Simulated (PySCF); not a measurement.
## EPR parameters of C6H9O3

C6H9O3 (doublet state).
Z-matrix (Å and degrees, GFN2-xTB geometry), rows numbered from 1:
```
C 
C   1  1.3662
C   2  1.3836  1  125.08
O   3  1.3580  2  120.99  1     0.79
C   4  1.4080  3  116.44  2  -175.49
C   5  1.5240  4  107.79  3  -175.96
C   6  1.5059  5  111.85  4  -174.77
O   7  1.2004  6  125.80  5     1.65
O   7  1.3375  6  111.42  5  -178.49
H   1  1.0742  2  120.59  3    -0.19
H   1  1.0735  2  121.38  3   179.73
H   2  1.0814  1  119.26  3  -179.85
H   3  1.0812  2  121.80  1  -179.70
H   5  1.0989  4  110.53  3    64.20
H   5  1.0986  4  110.71  3   -55.28
H   6  1.0912  5  110.51  4    63.75
H   6  1.0919  5  109.65  4   -54.23
H   9  0.9706  7  110.63  6  -179.66
```

The hyperfine couplings belong to this conformer and change with its torsions.

Identity: `[CH2]/C=C\OCCC(=O)O` [radical].

Theory: UKS B3LYP, pcH-1 on C H O, non-relativistic, mean-field spin-orbit, GIAO (PySCF). One conformer (not necessarily the lowest) at the GFN2-xTB geometry, without solvent, vibrations or thermal averaging. Couplings are sensitive to structure, and on GFN2-xTB geometries they can be far from those on DFT ones. The SCF solution wasn't tested for stability. ⟨S²⟩ is 0.773 where a pure state has 0.75.

* g1, g2, g3: 2.00214, 2.00301, 2.00373
* g_iso: 2.00296
* Form of g: rhombic: the two nearest values differ by 45 % of g3 − g1
* ⟨S²⟩: 0.7731 (exact 0.7500)
* α and β electrons: 35, 34
* HOMO–LUMO gap, α and β orbitals: 4.52, 5.43 eV
* Total energy: -459.71474 Eh

Hyperfine couplings atom by atom, in G; T1 to T3 are the principal values of the dipolar part (MHz turned into gauss with g_iso; 10 G = 1 mT):

```csv
atom,isotope,a_iso,T1,T2,T3,Mulliken spin population
C1,13C,18.0,-17.2,-16.5,33.7,0.64
C2,13C,-16.1,-9.4,3.6,5.7,-0.24
C3,13C,19.5,-18.1,-17.3,35.4,0.59
O4,17O,-4.9,-14.9,7.0,7.8,0.08
C5,13C,-1.1,-0.4,-0.3,0.6,-0.01
C6,13C,-0.3,-0.1,-0.1,0.2,0.00
C7,13C,-0.2,-0.1,0.0,0.1,0.00
O8,17O,0.0,-0.1,0.0,0.1,0.00
O9,17O,0.0,0.0,0.0,0.0,0.00
H10,1H,-13.6,-7.1,-0.5,7.5,-0.03
H11,1H,-14.0,-8.5,0.0,8.5,-0.03
H12,1H,3.5,-1.8,-0.5,2.3,0.01
H13,1H,-15.0,-8.6,-0.1,8.7,-0.03
H14,1H,2.8,-0.9,-0.8,1.7,0.01
H15,1H,2.5,-0.9,-0.9,1.8,0.01
H16,1H,0.0,-0.4,-0.4,0.8,0.00
H17,1H,-0.1,-0.5,-0.4,0.9,0.00
H18,1H,0.0,-0.1,-0.1,0.2,0.00
```

The Mulliken spin populations are largest on C1 (+0.64), C3 (+0.59), C2 (-0.24) and O4 (+0.08). The angles at C1 add up to 360.0°, so it is planar.

Axes: g3 points within 7° of the C2–C3 bond.

Under fast tumbling the dipolar parts average out, and these isotropic splittings remain: 1 × 1H (H13, I = 1/2, 2 lines) with 1.50 mT, 1 × 1H (H11, I = 1/2, 2 lines) with 1.40 mT, 1 × 1H (H10, I = 1/2, 2 lines) with 1.36 mT, 1 × 1H (H12, I = 1/2, 2 lines) with 0.35 mT and 2 × 1H (H14/H15, I = 1/2, 3 lines) with 0.27 mT.

Class means assume fast exchange of nuclei equivalent by connectivity; if that motion is slow, each nucleus keeps its own coupling. H10 and H11 aren't averaged: C1 is flat or nearly so (angle sum 360°), and its turn about the short C1–C2 bond (1.37 Å) is taken as slow.

The 17O coupling of O4 (-13.7 MHz) shows only in satellite lines or after enrichment, since that isotope makes up about 0.038 % of natural oxygen.

The 13C coupling of C3 (54.6 MHz) shows only in satellite lines or after enrichment, since that isotope makes up about 1.07 % of natural carbon.

The spin density at the nucleus, in bohr⁻³, is negative for C2 (-0.0401), H13 (-0.0094) and H11 (-0.0088), for instance. A restricted open-shell determinant has no negative spin density anywhere; here it arises because α and β orbitals differ (spin polarisation).

Cost: the PySCF run behind this (18 atoms in its input) took 1.8 min of wall time on one thread of Arm Neoverse V1, with a peak memory of 1 GiB. The host was shared with other jobs, which can slow a run.
